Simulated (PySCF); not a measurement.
Compound: C₆H₆FN.
SMILES with atom numbers: `[NH2:1][c:2]1[cH:3][cH:4][cH:5][c:6]([F:7])[cH:8]1` (hydrogens: H9, H10 on N1; H11 on C3; H12 on C4; H13 on C5; H14 on C8)

Geometry (PBE0-D3(BJ)/def2-SVP, Å), atoms numbered from 1 in this order:
```
atom  x, y, z in Å
N1     2.2225   -0.0196   -0.1415
C2     0.8510    0.0904   -0.1082
C3     0.2180    1.3334   -0.2967
C4    -1.1691    1.4237   -0.3066
C5    -1.9720    0.2974   -0.1304
C6    -1.3321   -0.9219    0.0556
F7    -2.0661   -2.0218    0.2301
C8     0.0486   -1.0485    0.0706
H9     2.7535    0.8253    0.0180
H10    2.6290   -0.8452    0.2761
H11    0.8265    2.2295   -0.4400
H12   -1.6390    2.3991   -0.4539
H13   -3.0611    0.3470   -0.1336
H14    0.4885   -2.0369    0.2171
```

The closed-shell ground state was solved at several levels (PySCF, density fitting, gas phase, non-relativistic).

| level | basis functions | total energy (Eh) | HOMO (eV) | LUMO (eV) | gap (eV) | dipole (D) |
| --- | --- | --- | --- | --- | --- | --- |
| PBE/pcSseg-1 | 166 | -386.3553 | -5.03 | -0.96 | 4.07 | 2.84 |
| PBE0/def2-SVP | 142 | -386.1338 | -5.98 | 0.05 | 6.03 | 2.89 |
| KT2/pcSseg-1 | 166 | -393.1465 | -5.08 | -0.96 | 4.12 | 2.82 |
| PBE0/cc-pVTZ | 324 | -386.5481 | -6.03 | -0.07 | 5.96 | 2.78 |
| BP86/pcSseg-1 | 166 | -386.8093 | -5.14 | -1.07 | 4.07 | 2.86 |
| PBE0/6-311+G(2d,p) | 252 | -386.5267 | -6.11 | -0.24 | 5.87 | 2.81 |
| PBE0/pcSseg-1 | 166 | -386.3704 | -6.11 | -0.12 | 5.99 | 2.88 |
| B3LYP/def2-TZVP | 284 | -387.0006 | -5.87 | -0.34 | 5.53 | 2.81 |
| B97-D/pcSseg-1 | 166 | -386.5329 | -4.99 | -0.88 | 4.11 | 2.85 |

**Question.** What might PBE0/def2-TZVP (284 basis functions) give for the same quantities?

**Answer.** Total energy -386.5609 Eh, HOMO -6.07 eV, LUMO -0.13 eV, gap 5.94 eV, dipole 2.81 D.

**Question.** How much does the basis alone move the frontier levels among the 5 PBE0 rows (the withheld one included)?

**Answer.** The HOMO by 0.13 eV and the LUMO by 0.29 eV. By rising basis size (HOMO, LUMO in eV): def2-SVP -5.98, 0.05; pcSseg-1 -6.11, -0.12; 6-311+G(2d,p) -6.11, -0.24; def2-TZVP -6.07, -0.13; cc-pVTZ -6.03, -0.07.

**Question.** How far do the dipole and the HOMO energy spread over the levels?

**Answer.** The dipole runs from 2.78 to 2.89 D (mean 2.83 D) and the HOMO from -6.11 to -4.99 eV.

B97-D is run here without its empirical dispersion term; that term would change no orbital, density or response property at a fixed geometry.

Timing: 9 timed runs behind this (inputs of 14 atoms) took 12 to 56 s of wall time each (median 21 s), on one thread (processor not recorded). For example: PBE0/def2-SVP NMR shielding, 12 s; PBE/pcSseg-1 NMR shielding, 21 s; KT2/pcSseg-1 NMR shielding, 21 s; PBE0/6-311+G(2d,p) NMR shielding, 29 s; PBE0/def2-TZVP NMR shielding, 37 s; B3LYP/def2-TZVP indirect spin-spin coupling, 56 s. Each time covers all that its run computed.
